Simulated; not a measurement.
Values are calculated unless marked as measured or tabulated.
Excited configurations of the uranium ion U31+: one electron is placed in a higher orbital outside [Kr] 4d10 4f14. The ground configuration is [Kr] 4d10 4f14 5s1. Level of theory: Dirac Kohn-Sham, PBE, spin-unpolarised, spherical densities, finite nucleus; open shells fill j = l - 1/2 first; Fermi nuclear charge, rms radius 5.8571 fm (a radial shooting solver on a logarithmic mesh with Libxc functionals). Excitation = E - E(ground); binding = E(ion) - E, where the ion is the core of charge +32; n* = 32/sqrt(2 binding) in atomic units. These energies are relativistic, and a one-electron ion of charge +32 with no core already has n* below n in this formula (Dirac formula, point nucleus: 5p1/2 4.976, 5d3/2 4.990, 5f5/2 4.995, 6s1/2 5.976, 6p1/2 5.976, 6d3/2 5.990, 6f5/2 5.994, 7s1/2 6.975, 7p1/2 6.975, 7d3/2 6.989, 7f5/2 6.994). The quantum defect is therefore taken as that value minus n*, so that it holds no relativistic shift of the bare ion.

outer orbital  excitation (eV)  binding (eV)     n*  quantum defect  <r> (bohr)
5p1/2                   67.159        1031.9  3.674           1.302      0.6209
5d3/2                   249.44        849.66  4.049           0.941      0.6953
5f5/2                   393.93        705.17  4.445           0.550      0.7437
6s1/2                   436.03        663.07  4.584           1.392      0.9967
6p1/2                   469.27        629.84  4.703           1.273       1.021
6d3/2                   558.42        540.69  5.076           0.914       1.132
6f5/2                   630.80        468.31  5.454           0.540       1.215
7s1/2                   652.65        446.46  5.586           1.389       1.474
7p1/2                   671.50        427.60  5.708           1.267       1.510
7d3/2                   722.51        376.59  6.082           0.907       1.656
7f5/2                   764.64        334.46  6.454           0.540       1.772

The Delta-SCF ionisation energy is 1099.1 eV (NIST Atomic Spectra Database: 1110 eV, theoretical). Self-interaction in the functional shifts the binding energies and quantum defects, so they are the method's values and not measured ones. Spin polarisation and multiplet splitting are left out, so open shells lie too high by an amount that depends on their filling.

Beside tabulated values, note that spin-unpolarised runs miss the spin-polarisation part of the exchange energy of open shells.

Cost: 13 timed runs behind this needed 0.13 to 0.15 s of wall time each (median 0.14 s), on one thread (processor not recorded).
